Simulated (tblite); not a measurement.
Compound: C5H5ClOSe.
Numbering: `[CH3:1][O:2][c:3]1[cH:4][cH:5][c:6]([Cl:7])[se:8]1` (hydrogens: H9, H10, H11 on C1; H12 on C4; H13 on C5)

Computed with GFN2-xTB (tblite), gas phase: nudged elastic band of 9 images (0 to 8), spring 0.2 eV/Å², climbing image at the end, force threshold 0.05 eV/Å. No saddle search or frequency run followed, so the top image need not be a first-order saddle, and its height can exceed the method's true barrier by a kcal/mol or more.

The band describes a rotation about C3–O2 (aromatic carbon bearing oxygen, aryl ether oxygen), followed by the dihedral C4–C3–O2–C1, from the optimised start (180°) to a second optimised geometry at 0°.

Question: Give the energy profile along the converged band.

Answer: 
```
image  dihedral (°)  E (kJ/mol)  C3–O2 (Å)  C4···C1 (Å)  largest true force (eV/Å)
    0           180        0.00      1.343         3.63                       0.01
    1          -157        1.60      1.343         3.60                       0.03
    2          -135        5.15      1.344         3.51                       0.04
    3          -111        8.93      1.347         3.37                       0.04
    4           -86       11.71      1.350         3.21                       0.03
    5           -61       12.11      1.351         3.06                       0.03
    6           -38        9.50      1.351         2.95                       0.05
    7           -17        4.72      1.349         2.87                       0.06
    8             0        2.12      1.348         2.89                       0.01
```

Barriers of this band. The top is image 5 at -61°: 12.11 kJ/mol forward and 9.99 kJ/mol back; the end lies 2.12 kJ/mol above the start. The central bond is 0.008 Å longer at the top than at the start.

Question: What rate follows at 350 K for crossing this barrier forward?

Answer: Taking the electronic barrier for the free energy of activation (no zero-point or entropy terms, transmission 1), rate = (kT/h)·exp(−ΔE/kT) ≈ 1 × 10^11 s⁻¹, whose inverse is 9 × 10^-12 s. An error of 1 kcal/mol in the barrier changes this by a factor of 4, and the method and the loose band can each miss by that much or more.

Question: How would the two end points share their population at 350 K, from these energies alone?

Answer: exp(−ΔE/kT) with ΔE = 0.022 eV gives 0.48 for the higher one (end) against 1 for the lower, without vibrational, rotational or degeneracy terms. GFN2-xTB can put conformers this close in the wrong order.

Question: How long is the path, and how are the images spaced?

Answer: Cartesian distances between aligned neighbours (all atoms, Å): 0.74, 0.73, 0.74, 0.76, 0.77, 0.79, 0.76, 0.69; the sum is 5.96 Å, and the top lies 63 % of the way along.

The cost below is that of the whole band run. On Arm Neoverse N1, one thread, shared host, this took 5.7 s wall and 0.18 GiB of memory at its peak.
